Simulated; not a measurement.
A nudged elastic band was laid between two geometries of CH2OSSi (6 atoms, charge 0, multiplicity 1).

The calculation used an electronic-structure code, RKS B3LYP-D4/def2-SVP.

| Property | Result |
| --- | --- |
| movable images | 9 |
| climbing image | yes |
| spring | 5.0 eV/Å² |
| optimiser | quadratic models (default) |
| start path | through a guess of the saddle point |
| force threshold | 0.03 eV/Å |
| iteration limit | 60 |
| end points | relaxed |

First end point:

```xyz
6
Properties=species:S:1:pos:R:3
Si 0.377 1.026 -0.380
C -0.016 -0.599 0.258
O 0.139 -1.349 1.320
S -0.120 -2.295 -0.218
H -0.408 1.178 -1.636
H 0.027 2.039 0.656
```

Last end point:

```xyz
6
Properties=species:S:1:pos:R:3
Si 0.928 1.182 -0.227
C -0.535 -0.075 -0.429
O -0.796 -0.830 0.698
S 0.804 -1.243 0.006
H -1.122 -0.337 -1.324
H 0.722 1.302 1.277
```

(1) Which bonds break or form, and what moves?

(2) Give the energies along the band, and the barrier.

(3) What is the geometry of the highest image?

(4) What are the harmonic wavenumbers there?

Results:

(1) Bonds broken: Si1–H5. Bonds formed: Si1–S4, C2–H5.

(2) The forces met the threshold. The highest image is number 3 of 0 to 10, 60.2 kJ/mol above the first end and 97.8 kJ/mol above the last; the last end lies 37.6 kJ/mol below the first. A vibrational analysis at the climbing image gives one clearly imaginary mode, 679i cm⁻¹: a first-order saddle point. The orbitals stay closed-shell, which can raise the energy where a bond breaks towards radicals; this wasn't checked here.

| image | path coordinate (Å) | energy (kJ/mol) | Si1–H5 (Å) | Si1–S4 (Å) | C2–H5 (Å) |
| --- | --- | --- | --- | --- | --- |
| 0 | 0.00 | 0.0 | 1.49 | 3.36 | 2.63 |
| 1 | 0.46 | 13.4 | 1.50 | 3.37 | 2.33 |
| 2 | 0.92 | 42.1 | 1.53 | 3.41 | 2.02 |
| 3 | 1.39 | 60.2 | 1.63 | 3.46 | 1.61 |
| 4 | 1.77 | 42.3 | 1.88 | 3.48 | 1.23 |
| 5 | 2.15 | 28.2 | 2.25 | 3.45 | 1.13 |
| 6 | 2.54 | 16.7 | 2.55 | 3.31 | 1.11 |
| 7 | 2.92 | 9.2 | 2.64 | 3.15 | 1.10 |
| 8 | 3.31 | -5.0 | 2.69 | 2.96 | 1.10 |
| 9 | 3.69 | -25.0 | 2.74 | 2.71 | 1.10 |
| 10 | 4.07 | -37.6 | 2.78 | 2.44 | 1.10 |

(3) 
```xyz
6
Properties=species:S:1:pos:R:3
Si 0.712 1.252 -0.539
C 0.191 -0.416 0.103
O -0.366 -1.058 1.068
S 0.068 -2.139 -0.362
H -0.651 0.466 -0.949
H 0.046 1.894 0.678
```

(4) 679i, 208, 383, 418, 477, 559, 731, 774, 927, 1426, 1767, 2037 cm⁻¹.

Run time: 2.1 min on 1 thread of AMD EPYC 9R45 96-Core Processor (Zen 5), with other jobs on the host, peak memory 0.18 GiB.
